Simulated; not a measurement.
An input meant for InH2(iPr) (C3H9In) (charge 0, singlet).

```yaml
crystal:
  periodic: [false, false, false]
  atoms:
    - {symbol: In, position_ang: [3.013199, 3.268109, -0.090155]}
    - {symbol: H, position_ang: [6.837890, 3.433584, 0.031809]}
    - {symbol: H, position_ang: [1.009283, 6.541028, -0.180189]}
    - {symbol: C, position_ang: [0.548662, -0.888379, -0.095902]}
    - {symbol: C, position_ang: [-1.543785, -1.027651, -2.712657]}
    - {symbol: C, position_ang: [-1.079959, -1.266282, 2.813505]}
    - {symbol: H, position_ang: [2.194252, -2.658816, -0.305834]}
    - {symbol: H, position_ang: [-0.388530, -0.917150, -4.842434]}
    - {symbol: H, position_ang: [-3.165136, 0.778542, -2.676223]}
    - {symbol: H, position_ang: [-2.813863, -3.104942, -2.708391]}
    - {symbol: H, position_ang: [-2.346025, -3.345802, 2.841597]}
    - {symbol: H, position_ang: [0.413408, -1.331017, 4.723806]}
    - {symbol: H, position_ang: [-2.679419, 0.518798, 3.201068]}
basis:
  gaussian: {orbitals: def2-SVP, final_grid: {core_spheres: 20, valence_spheres: 16, degree: 47}}
hamiltonian: {xc: {name: B2GP-PLYP}}
scf: {omitted_lower_state_checks: [starts]}
output: {forces: true}
```

```sh
$ dft run in.yaml --threads 4 --pin off --events-out ev --progress --plain --max-ram 3916MiB
```

Shortened log:

```
Functional definition: B2GP-PLYP
1237 factors; integrals over basis functions are off by at most 4.0e-4 eV
mean field evaluation 1: about -8336.6993 eV, gradient 4.3e1 eV
mean field evaluation 2: about -8336.7277 eV, gradient 4.3e1 eV
mean field evaluation 4: about -8319.9561 eV, gradient 8.0e1 eV
mean field evaluation 8: about -8337.6385 eV, gradient 5.7e1 eV
mean field evaluation 16: about -8351.6889 eV, gradient 9.5e-2 eV
mean field -8351.68911258 eV, -306.9189139093 hartree, gradient 2.9e-6 eV, S^2 0.000000; 0 other end points of the search recorded, 0 dependent functions left out; unrestricted orbitals would lower it
7 core orbitals not correlated: weight in the atoms' cores, before any rotation towards them, 1.000 or more for the frozen orbitals, at most 0.000 for the correlated occupied ones
reference -8351.68937790 eV, -306.9189236595 hartree; 17, 17 occupied and 89, 89 virtual orbitals, 1237 factors
second order -36.07099522 eV of doubles, -0.00000000 eV of singles
Total energy: -8364.67493618 eV, -307.3961341243 hartree
Atom 0 at     3.013199     3.268109    -0.090155 Å, force    -0.138012     0.074803     0.002175 eV/Å
Atom 1 at     6.837890     3.433584     0.031809 Å, force     0.105662    -0.015780     0.000655 eV/Å
Atom 2 at     1.009283     6.541028    -0.180189 Å, force     0.041241    -0.015628     0.000541 eV/Å
Atom 3 at     0.548662    -0.888379    -0.095902 Å, force     0.567975    -1.246930    -0.174596 eV/Å
Atom 4 at    -1.543785    -1.027651    -2.712657 Å, force    -0.656123     0.044745    -0.940485 eV/Å
Atom 5 at    -1.079959    -1.266282     2.813505 Å, force    -0.534147    -0.060709     1.111477 eV/Å
Atom 6 at     2.194252    -2.658816    -0.305834 Å, force    -1.248193     1.249408     0.148451 eV/Å
Atom 7 at    -0.388530    -0.917150    -4.842434 Å, force    -1.014721    -0.065770     1.628246 eV/Å
Atom 8 at    -3.165136     0.778542    -2.676223 Å, force     1.255614    -1.447354    -0.139892 eV/Å
Atom 9 at    -2.813863    -3.104942    -2.708391 Å, force     0.817715     1.422421    -0.079448 eV/Å
Atom 10 at    -2.346025    -3.345802     2.841597 Å, force     0.828017     1.410954     0.063452 eV/Å
Atom 11 at     0.413408    -1.331017     4.723806 Å, force    -1.264893     0.066214    -1.429784 eV/Å
Atom 12 at    -2.679419     0.518798     3.201068 Å, force     1.239865    -1.416372    -0.190791 eV/Å
Dipole moment:     2.367440     1.892954    -0.115287 e Å
Checks for a lower state left out: starts
```

Problem. What is wrong with this run?

Solution. The geometry is stretched to more than twice its size. The run converged. The result belongs to that input, not to the species as meant. The restricted singlet is unstable: a solution with broken spin symmetry lies lower.

The run behind this (13 atoms in its input) took 8.5 s on 4 threads of Arm Neoverse V2. The host was shared, and the program was a development build.
